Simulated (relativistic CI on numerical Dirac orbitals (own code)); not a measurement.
What each ingredient does to the levels of Ds XXXV

Base calculation: Dirac-Coulomb-Breit CI, orbitals from a KLI potential per configuration, model QED (radiative potential, 1s self-energy scaled to tabulated hydrogen-like ionisation energies), unscaled Slater integrals.

CI space (outside the closed core [Kr] 4d10): 4f¹⁴5s²5p⁶5d⁸, 4f¹⁴5s²5p⁶5d⁷5f, 4f¹⁴5s²5p⁵5d⁹, 4f¹⁴5s²5p⁶5d⁷6s, 4f¹⁴5s²5p⁶5d⁷5g, 4f¹⁴5s²5p⁵5d⁸5f, 4f¹⁴5s5p⁶5d⁹, 4f¹⁴5s²5p⁶5d⁶5f6s, 4f¹⁴5s²5p⁶5d⁷6p, 4f¹⁴5s²5p⁵5d⁸5g, 4f¹⁴5s5p⁶5d⁸5f, 4f¹⁴5s²5p⁶5d⁶6s6p, 4f¹⁴5s²5p⁶5d⁷6d, 4f¹⁴5s²5p⁵5d⁸6s, 4f¹⁴5s²5p⁶5d⁷6f, 4f¹⁴5s²5p⁶5d⁷7p, 4f¹⁴5s²5p⁵5d⁸6d, 4f¹³5s²5p⁶5d⁹, 4f¹⁴5p⁶5d⁹5f, 4f¹⁴5s²5p⁶5d⁶6s², 4f¹⁴5s²5p⁶5d⁵5f6s², 4f¹⁴5s²5p⁶5d⁵5g6s², 4f¹⁴5s²5p⁵5d⁶5f6s², 4f¹⁴5p⁶5d¹⁰, 4f¹⁴5p⁵5d¹⁰5f, 4f¹⁴5p⁶5d⁹6s, 4f¹⁴5p⁵5d¹⁰6s, 4f¹⁴5p⁵5d⁹5f6s. Double excitations out of closed p, d and f shells are left out; levels of such configurations are missing from the list, as are those of other unlisted configurations, and high levels can miss mixing partners. These lack a partner that the ground configuration has and come out too high: 4f¹⁴5s²5p⁵5d⁸5g, 4f¹⁴5s²5p⁵5d⁸6d.

Variants: (1) valence Slater integrals scaled by 0.9; (2) only the first configuration; (3) non-relativistic limit. Shifts of the energy above 4f¹⁴5s²5p⁶5d⁸ ³F4, in cm⁻¹, for the lowest level and the first level of each name with at least 55 % of one term (blank where a level changes its place among those of its configuration and J or its character, or is not in the variant):

```tsv
Level	Base	Δ(1)	Δ(2)	Δ(3)
4f¹⁴5s²5p⁶5d⁸ ³F4	0	0	0	0
4f¹⁴5s²5p⁶5d⁸ ³F3	264917	+236	-2511	-264917
4f¹⁴5s²5p⁶5d⁸ ³P1	298628	-2891	-432	-265023
4f¹⁴5s²5p⁶5d⁸ ¹G4	302468	-3415	+148	-256867
4f¹⁴5s²5p⁶5d⁸ ³F2	549526	-1384	-4400	
4f¹⁴5s²5p⁵5d⁹ ³F°4	1570576	+6970		-341684
4f¹⁴5s²5p⁶5d⁷5f ³P°0	1614563	-2301
```

At this charge energies of transitions that change n are usually good to better than 1 %, and those within a shell (Δn = 0) to a few per cent. Terms inside the open d or f shell come out 10 to 20 % too wide with unscaled integrals.

Ionisation energy from the two ground configurations alone: base 1165.41 eV. The NIST ASD value (theoretical) is 1165 eV.

LS names give the leading component of a level, which can be under half, so a name can repeat, a term be missing and a line seem to break the LS rules.

Cost: 4 timed runs behind this took 0.16 to 16 s of wall time each, on one thread of Arm Neoverse N1. The hosts were shared with other jobs, which can slow a run.
